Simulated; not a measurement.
Two structures of CH5AlBrF, closed shell, reached by relaxing down either side of one saddle point (PBE0-D4/def2-TZVP). Energies are electronic, without zero-point energy. Basis: def2-TZVPP and def2-QZVPP; cores frozen in the correlated methods. Filled d shells of the heavier atoms are correlated. The def2 sets are not built for correlating such inner shells, so the correlated values are less sure here. Extrapolation: Hartree–Fock as exp(−7.88 √X), correlation as X^−2.97. First:

```tsv
atom	x (Å)	y (Å)	z (Å)
Al1	-0.5600	0.6168	0.1423
Br2	0.1753	2.7464	0.0223
C3	0.5017	-0.7873	0.9305
F4	-2.1412	0.3700	-0.2569
H5	0.2359	0.3556	-2.0529
H6	-0.3647	-0.0988	-2.0863
H7	1.5509	-0.7009	0.6376
H8	0.4651	-0.7263	2.0223
H9	0.1371	-1.7756	0.6409
```

Second:

| atom | x (Å) | y (Å) | z (Å) |
| --- | --- | --- | --- |
| Al1 | -0.4709 | -0.3143 | -0.6159 |
| Br2 | 0.8394 | 2.1660 | -1.0157 |
| C3 | 0.4267 | -0.9319 | 0.9928 |
| F4 | -1.8476 | 0.6215 | -0.4317 |
| H5 | -0.5109 | 2.5928 | -0.8336 |
| H6 | -0.2616 | -0.9253 | -2.0604 |
| H7 | 1.4904 | -1.1151 | 0.8130 |
| H8 | 0.3396 | -0.2158 | 1.8140 |
| H9 | -0.0049 | -1.8779 | 1.3373 |

Problem. Which bonds change from the first to the second?

Solution. CH₃AlBrF ([CH3][Al]([F])[Br]) + H₂ → CH₄AlF ([CH3][AlH][F]) + HBr (still joined by a long Al–Br bond); bonds formed: Al1–H6, Br2–H5; bonds broken: H5–H6; bonds weakened to dative contacts: Al1–Br2.

Problem. Give the saddle point's structure and its height above each. (To be estimated.)

Solution. The calculation gives: 1.584 eV above the first and 0.246 eV above the second (CCSD(T) at an estimated basis limit (MP2 extrapolated from triple and quadruple zeta, plus CCSD(T) − MP2 in triple zeta)).
```csv
atom,x (Å),y (Å),z (Å)
Al1,-0.6474,-0.0298,-0.3521
Br2,0.3809,2.5116,-0.5860
C3,0.4788,-0.9202,0.9441
F4,-2.2509,0.2574,-0.0725
H5,0.1875,1.4533,-1.6302
H6,-0.2579,0.0415,-1.9300
H7,1.5351,-0.8448,0.6747
H8,0.3477,-0.4864,1.9389
H9,0.2263,-1.9827,1.0130
```

T1 diagnostic: at most 0.010.

Labels in which every atom is bracketed show which atoms are joined, not bond orders.

For scale, one of the runs: CCSD(T)/def2-TZVPP, 222 basis functions, launched by `dft run in.yaml --threads 4 --pin off --events-out ev --progress --plain --max-ram 9574MiB`. Hardware: 4 CPU threads of an AMD EPYC 9R45, shared host. Wall time 41 s; peak host memory 3.5 GiB.
